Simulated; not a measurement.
Born–Oppenheimer molecular dynamics of Cl2GaH3 (6 atoms, charge 0, multiplicity 1). It starts at the highest image of a converged band, a first-order saddle point between two minima.

Computed with an electronic-structure code, RKS PBE/def2-SVP.

```
ensemble                      : NVE (velocity Verlet)
time step                     : 0.5 fs
steps asked                   : 200
starting velocities drawn for : 100 K
seed                          : 7426
```

Frames 0.5 fs apart, positions in Å, forces in eV/Å.

Velocities at 80 fs (Å/ps):

```
Ga -0.33 -1.40 -3.98
Cl 1.25 5.09 11.24
H 3.52 37.00 -17.98
Cl -0.10 0.33 -1.43
H -11.44 -57.55 -25.28
H -9.55 -73.70 -26.66
```

```xyz
6
Properties=species:S:1:pos:R:3:forces:R:3 time_fs=80 energy_less_start_eV=-0.927 T=1893
Ga -0.066 -0.282 0.028 0.62 0.30 0.99
Cl -0.046 0.148 2.184 -0.13 -0.15 -0.46
H 1.330 -0.651 -0.544 -0.03 -0.16 -0.24
Cl -1.867 0.160 -0.987 -0.45 0.01 -0.29
H -0.797 -5.415 -0.959 0.04 -0.29 0.64
H -0.755 -5.738 -0.238 -0.04 0.29 -0.64
6
Properties=species:S:1:pos:R:3:forces:R:3 time_fs=80.5 energy_less_start_eV=-0.920 T=1879
Ga -0.066 -0.282 0.026 0.63 0.35 1.08
Cl -0.046 0.151 2.190 -0.13 -0.18 -0.56
H 1.331 -0.633 -0.554 -0.03 -0.18 -0.23
Cl -1.867 0.160 -0.988 -0.46 0.00 -0.29
H -0.802 -5.444 -0.971 0.04 -0.31 0.67
H -0.760 -5.775 -0.252 -0.04 0.31 -0.67
6
Properties=species:S:1:pos:R:3:forces:R:3 time_fs=81 energy_less_start_eV=-0.914 T=1868
Ga -0.066 -0.283 0.024 0.64 0.39 1.16
Cl -0.045 0.153 2.195 -0.13 -0.21 -0.66
H 1.333 -0.615 -0.564 -0.03 -0.18 -0.21
Cl -1.867 0.160 -0.989 -0.47 0.00 -0.29
H -0.808 -5.474 -0.981 0.04 -0.28 0.60
H -0.764 -5.810 -0.268 -0.04 0.29 -0.60
6
Properties=species:S:1:pos:R:3:forces:R:3 time_fs=81.5 energy_less_start_eV=-0.909 T=1858
Ga -0.066 -0.284 0.022 0.66 0.43 1.24
Cl -0.045 0.156 2.201 -0.13 -0.24 -0.75
H 1.335 -0.598 -0.574 -0.04 -0.19 -0.20
Cl -1.867 0.160 -0.989 -0.48 -0.01 -0.29
H -0.814 -5.505 -0.990 0.03 -0.22 0.45
H -0.769 -5.845 -0.285 -0.03 0.22 -0.45
6
Properties=species:S:1:pos:R:3:forces:R:3 time_fs=82 energy_less_start_eV=-0.903 T=1846
Ga -0.066 -0.284 0.020 0.68 0.47 1.30
Cl -0.044 0.158 2.206 -0.13 -0.26 -0.84
H 1.336 -0.581 -0.585 -0.06 -0.20 -0.18
Cl -1.867 0.160 -0.990 -0.49 -0.01 -0.29
H -0.819 -5.536 -0.997 0.01 -0.11 0.23
H -0.774 -5.880 -0.303 -0.01 0.12 -0.23
6
Properties=species:S:1:pos:R:3:forces:R:3 time_fs=82.5 energy_less_start_eV=-0.894 T=1829
Ga -0.066 -0.285 0.018 0.70 0.51 1.36
Cl -0.043 0.161 2.212 -0.12 -0.29 -0.92
H 1.337 -0.564 -0.596 -0.07 -0.20 -0.15
Cl -1.868 0.161 -0.991 -0.50 -0.02 -0.29
H -0.824 -5.567 -1.005 0.00 0.02 -0.04
H -0.780 -5.914 -0.322 0.00 -0.02 0.04
6
Properties=species:S:1:pos:R:3:forces:R:3 time_fs=83 energy_less_start_eV=-0.882 T=1806
Ga -0.066 -0.286 0.017 0.72 0.54 1.41
Cl -0.043 0.163 2.217 -0.12 -0.31 -1.00
H 1.339 -0.548 -0.607 -0.09 -0.21 -0.13
Cl -1.868 0.161 -0.992 -0.51 -0.02 -0.28
H -0.830 -5.599 -1.012 -0.02 0.16 -0.31
H -0.785 -5.948 -0.341 0.02 -0.16 0.31
6
Properties=species:S:1:pos:R:3:forces:R:3 time_fs=83.5 energy_less_start_eV=-0.868 T=1779
Ga -0.066 -0.286 0.015 0.75 0.57 1.46
Cl -0.042 0.166 2.222 -0.12 -0.34 -1.07
H 1.339 -0.533 -0.619 -0.12 -0.21 -0.10
Cl -1.868 0.161 -0.993 -0.51 -0.03 -0.28
H -0.835 -5.630 -1.020 -0.04 0.28 -0.53
H -0.790 -5.983 -0.358 0.04 -0.28 0.53
6
Properties=species:S:1:pos:R:3:forces:R:3 time_fs=84 energy_less_start_eV=-0.854 T=1753
Ga -0.066 -0.287 0.013 0.78 0.61 1.50
Cl -0.042 0.168 2.228 -0.12 -0.36 -1.15
H 1.340 -0.518 -0.631 -0.14 -0.21 -0.08
Cl -1.869 0.161 -0.993 -0.52 -0.03 -0.27
H -0.841 -5.660 -1.029 -0.05 0.36 -0.66
H -0.795 -6.019 -0.375 0.05 -0.36 0.66
6
Properties=species:S:1:pos:R:3:forces:R:3 time_fs=84.5 energy_less_start_eV=-0.842 T=1729
Ga -0.066 -0.287 0.012 0.80 0.64 1.53
Cl -0.041 0.170 2.233 -0.11 -0.38 -1.22
H 1.341 -0.503 -0.644 -0.17 -0.22 -0.05
Cl -1.869 0.161 -0.994 -0.52 -0.04 -0.27
H -0.846 -5.689 -1.040 -0.05 0.37 -0.67
H -0.799 -6.055 -0.390 0.05 -0.37 0.67
6
Properties=species:S:1:pos:R:3:forces:R:3 time_fs=85 energy_less_start_eV=-0.832 T=1710
Ga -0.066 -0.288 0.010 0.82 0.67 1.56
Cl -0.041 0.173 2.238 -0.11 -0.40 -1.28
H 1.340 -0.489 -0.656 -0.19 -0.22 -0.02
Cl -1.869 0.161 -0.995 -0.52 -0.04 -0.26
H -0.852 -5.718 -1.053 -0.04 0.31 -0.55
H -0.804 -6.092 -0.404 0.04 -0.31 0.55
6
Properties=species:S:1:pos:R:3:forces:R:3 time_fs=85.5 energy_less_start_eV=-0.823 T=1692
Ga -0.066 -0.288 0.009 0.84 0.70 1.59
Cl -0.040 0.175 2.243 -0.11 -0.42 -1.34
H 1.340 -0.476 -0.669 -0.21 -0.23 0.01
Cl -1.870 0.162 -0.996 -0.53 -0.05 -0.26
H -0.858 -5.745 -1.067 -0.03 0.19 -0.33
H -0.809 -6.130 -0.416 0.03 -0.19 0.33
```

Of the whole run (100 fs, mean temperature of the second half 1537 K): The conserved energy stayed within 0.046 meV per atom of its start (net change 0.035 meV per atom), so the integration is sound. The kinetic energy rose, since the run started high on the potential surface and went downhill. It ends in pieces (Cl2GaH + H2), so much of that is their flight and rotation, not heat. A run of 0.1 ps of so small a system gives no equilibrium averages. The orbitals stay closed-shell, which can raise the energy where a bond breaks towards radicals; this wasn't checked here.

Time of the run: 7 min on 1 thread of Arm Neoverse V1, with other jobs on the host, peak memory 0.12 GiB.
